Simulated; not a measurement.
Compare A (`N[Si]1(F)[CH2][GeH2]1`) with its isomer B (`N[C]1(F)[SiH2][GeH2]1`).

Program: an electronic-structure code. Geometries: PBE0-D4/def2-TZVP. ΔE: electronic, gas phase. CCSD(T)/CBS is the MP2 limit (def2-TZVPP, def2-QZVPP) plus CCSD(T) − MP2 in def2-TZVPP, frozen cores. Functionals use def2-TZVPP. B3LYP here is the variant with VWN-RPA as its local correlation; programs differ in this. For Ge outer-core shells are correlated without core-valence functions, which leaves a few kJ/mol of doubt a bond. Scalar relativity is left out up to krypton. One conformer a species, not always the lowest.

Question: Which isomer does CCSD(T)/CBS put lower? Give the gap. (An estimate is asked.)

Answer: the program gave: A, by 351.4 kJ/mol.

Question: Give E(B) − E(A) in kJ/mol with BLYP-D4, r2SCAN-D4, MP2/def2-TZVPP, PBE-D4, ωB97M-V, LDA (SPW92), B3LYP-D4. (An estimate is asked.)

Answer: Computed: BLYP-D4 321.3, r2SCAN-D4 339.4, MP2/def2-TZVPP 363.1, PBE-D4 313.7, ωB97M-V 343.1, LDA (SPW92) 310.1, B3LYP-D4 334.8. None reverses the order clearly.

Question: Does the order hold for the free energy at 298.15 K (harmonic terms from PBE0-D4)? (An estimate is asked.)

Answer: The calculation gave: Yes: G(B) − G(A) = +345.0 kJ/mol, for one conformer each.

Largest T1 diagnostic: 0.013.

Leaving LDA and LC-ωPBE aside and taking each functional with its dispersion term where it has one, the values, not all of them listed here, spread over 40.4 kJ/mol, from revPBE-D4 to BHLYP-D4. LDA lies −4.3 kJ/mol from PBE without D4. From r2SCAN to r2SCAN0 (25 % exact exchange), in def2-TZVPP and without D4, E(B) − E(A) moves by +8.9 kJ/mol.

Wall times of runs on species here (11 atoms): BLYP-D4/def2-TZVPP single point (2 runs), 2.6 to 2.9 s each; LC-wPBE/def2-TZVPP single point (2 runs), 3.5 to 3.9 s each; BHLYP-D4/def2-TZVPP single point (2 runs), 4.5 to 5 s each; B97M-V/def2-TZVPP single point (2 runs), 12 s each; MP2/def2-QZVPP single point (2 runs), 35 to 36 s each; CCSD(T)/def2-TZVPP single point (2 runs), 5.6 to 6 min each. They ran on 4 threads of Arm Neoverse V1 or Arm Neoverse V2 (where recorded). Some hosts were shared, and the program was a development build.
